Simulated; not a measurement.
Isoelectronic series with 2 electrons, each ion in its NIST ground configuration. All-electron calculation, scalar-relativistic Kohn-Sham, PBE, spin-unpolarised, spherical densities, finite nucleus; Fermi nuclear charge, rms radius of each element as measured or else 0.836 A^(1/3) + 0.57 fm. Program: a radial shooting solver on a logarithmic mesh with Libxc functionals. Total energies (hartree) and mean radii <r> (bohr) (* marks an orbital that is empty in some or all of the ions):

ion,configuration,E (hartree),2p*,2s*,1s
U90+,[He],-9637.3406,0.05042,0.05499,0.01359
Pu92+,[He],-10138.1931,0.04913,0.05327,0.01316
Cm94+,[He],-10659.5325,0.04790,0.05161,0.01275
Cf96+,[He],-11201.3541,0.04670,0.04999,0.01234
Fm98+,[He],-11765.1692,0.04556,0.04843,0.01195
Rf102+,[He],-12964.2991,0.04339,0.04542,0.01119
Sg104+,[He],-13602.7603,0.04236,0.04397,0.01082
Hs106+,[He],-14269.5078,0.04136,0.04255,0.01046
Ds108+,[He],-14964.7035,0.04040,0.04117,0.01011

Estimate the row of No100+ ([He]).

Answer. E (hartree) -12352.5544; 2p* 0.04445; 2s* 0.04690; 1s 0.01156.

Time and hardware: 10 timed runs behind this needed 0.04 s of wall time each, on one thread (processor not recorded).
